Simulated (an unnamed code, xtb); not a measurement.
One start relaxed at several levels (xtb for GFN2-xTB, else the unnamed code in def2-TZVP; the unnamed code runs restricted): C2H6F2Si2, drawn as FC1(F)[SiH2][C@@H]1[SiH3].

```xyz
12

Si     0.1436     1.5045    -0.5714
F      1.3006    -0.9400    -1.2073
F     -0.6173    -0.3748    -2.4621
C     -0.7022    -0.1161    -0.0591
C      0.1106    -0.2384    -1.2948
Si     0.0295    -0.8299     1.5151
H     -0.6018     2.4022    -1.4659
H      1.4898     1.7706    -0.0422
H     -1.8023    -0.1238    -0.2069
H     -0.5784    -0.1632     2.6758
H     -0.2574    -2.2706     1.5729
H      1.4852    -0.6204     1.5461
```
Charge 0, spin multiplicity 1.

Bonds are judged by distance (1.2 times the sum of covalent radii, 1.32 for bridging hydrogen, 1.5 where pieces are held stiffly; atoms across a flat four-ring of two O, N, S or halogen bridges, and doubly bridged s-block atoms, are not joined).

| level | first stationary point | lowering from it (kcal/mol) | final structure | point group | C–C bonds (Å) | C–F bonds (Å) | C–Si bonds (Å) | lowest mode (cm⁻¹) | rough cost (core-s, shared machine) |
|---|---|---|---|---|---|---|---|---|---|
| GFN2-xTB | minimum | 0.0 | same bonds | C1 | 1.520 | 1.363 to 1.365 | 1.897 to 1.903 | 86 | - |
| PBE | minimum | 0.0 | same bonds | C1 | 1.520 | 1.370 to 1.374 | 1.877 to 1.902 | 95 | 600 |
| PBE0 | minimum | 0.0 | same bonds | C1 | (withheld) | (withheld) | (withheld) | 99 | 900 |

Estimate the withheld PBE0 entries.


- PBE0, C–C bonds (Å): 1.514
- PBE0, C–F bonds (Å): 1.351 to 1.354
- PBE0, C–Si bonds (Å): 1.864 to 1.883

GFN2-xTB: Another start of this set ends 77.5 kcal/mol lower at this level (C/C(=[SiH]/F)[SiH2]F; Cs).
PBE: Another start of this set ends 95.1 kcal/mol lower at this level (C=[Si](C)[SiH](F)F; C1).
PBE0: Another start of this set ends 95.7 kcal/mol lower at this level (C=[Si](C)[SiH](F)F; C1).
